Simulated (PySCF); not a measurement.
Job file and geometry (Å, from PBE0-D3(BJ)/def2-SVP) of an NMR shielding run on `[SiH2]1C[SiH](N[SiH3])C1`, C2H11NSi3, PySCF, GIAO mPW1PW91/pcSseg-1 NMR shielding, non-relativistic, gas phase; density fitting, a coarse starting grid and PySCF grid level 2 are the driver's defaults:

```
$ OMP_NUM_THREADS=1 python probes_run.py task.json out

{"job": {"kind": "nmr", "xc": "mPW1PW91", "basis": "pcSseg-1", "pop": false}, "charge": 0, "multiplicity": 1}
Si     2.272882    -0.832794     0.955227
N      1.693054     0.524461     0.034478
Si     0.068870     0.810470    -0.528079
C     -0.908059    -0.793103    -0.825592
Si    -2.069576    -0.279644     0.594991
C     -1.177686     1.389548     0.792390
H      2.868486    -1.923470     0.118751
H      1.117858    -1.414498     1.705699
H      3.320392    -0.379068     1.920767
H      2.375486     1.241668    -0.192599
H      0.152187     1.731562    -1.705164
H     -0.363702    -1.740797    -0.692812
H     -1.397217    -0.824595    -1.812453
H     -1.948178    -1.161063     1.797506
H     -3.512904    -0.181876     0.211729
H     -1.775904     2.267398     0.500827
H     -0.747885     1.581859     1.787389
```

Question: What does the program print?

Answer: 
```
coarse grid: 14928 points
cycle   1  E = -1005.9501311302  dE =  2.863e-01  |g| = 6.082e-01  |ddm| = 3.710e+00
cycle   2  E = -1005.8877247643  dE =  6.241e-02  |g| = 7.809e-01  |ddm| = 1.191e+00
cycle   3  E = -1006.0349740936  dE = -1.472e-01  |g| = 7.176e-02  |ddm| = 7.744e-01
cycle   4  E = -1006.0359747447  dE = -1.001e-03  |g| = 3.376e-02  |ddm| = 1.017e-01
cycle   5  E = -1006.0362364921  dE = -2.617e-04  |g| = 7.506e-03  |ddm| = 3.595e-02
cycle   6  E = -1006.0362504626  dE = -1.397e-05  |g| = 1.416e-03  |ddm| = 1.016e-02
cycle   7  E = -1006.0362510114  dE = -5.488e-07  |g| = 2.213e-04  |ddm| = 1.979e-03
final grid: 128280 points
cycle   8  E = -1006.0658717466  dE = -2.074e-05  |g| = 5.021e-03  |ddm| = 2.040e-02
cycle   9  E = -1006.0658668794  dE =  4.867e-06  |g| = 6.865e-03  |ddm| = 1.017e-02
cycle  10  E = -1006.0658778414  dE = -1.096e-05  |g| = 4.254e-04  |ddm| = 5.798e-03
cycle  11  E = -1006.0658778763  dE = -3.486e-08  |g| = 2.098e-04  |ddm| = 5.839e-04
cycle  12  E = -1006.0658778861  dE = -9.795e-09  |g| = 3.852e-05  |ddm| = 2.264e-04
cycle  13  E = -1006.0658778865  dE = -4.318e-10  |g| = 1.175e-05  |ddm| = 6.265e-05
converged SCF energy = -1006.0658778865

GIAO shielding tensors (ppm)
atom      isotropic    diamagn.    paramagn.     s11        s22        s33       span
  0 Si     406.499     879.198    -472.699    362.394    391.408    465.695    103.302
  1 N      249.084     325.416     -76.333    223.654    239.546    284.051     60.397
  2 Si     350.578     881.228    -530.651    309.732    356.428    385.573     75.841
  3 C      184.382     260.273     -75.891    164.379    190.077    198.690     34.312
  4 Si     389.721     880.461    -490.739    367.073    375.289    426.803     59.730
  5 C      179.653     261.728     -82.075    159.473    180.333    199.152     39.680
  6 H       26.627      28.554      -1.928     23.137     24.399     32.344      9.206
  7 H       26.564      30.752      -4.187     22.840     27.010     29.843      7.003
  8 H       26.628      27.941      -1.312     23.218     24.559     32.107      8.889
  9 H       31.123      30.748       0.376     22.134     27.911     43.324     21.190
 10 H       25.932      29.909      -3.977     22.476     24.220     31.099      8.623
 11 H       30.676      33.287      -2.611     26.332     28.629     37.068     10.736
 12 H       30.574      31.269      -0.695     26.599     27.491     37.632     11.033
 13 H       26.489      29.337      -2.848     23.834     24.312     31.321      7.487
 14 H       26.584      28.660      -2.076     23.294     24.392     32.066      8.772
 15 H       30.678      30.725      -0.047     26.659     27.762     37.614     10.955
 16 H       30.823      32.238      -1.414     26.947     28.397     37.126     10.180
```

Size and cost of the density-fitted run: 178 basis functions, 42 s wall time on 1 thread of an Arm Neoverse N1, shared host; peak memory 0.85 GiB.
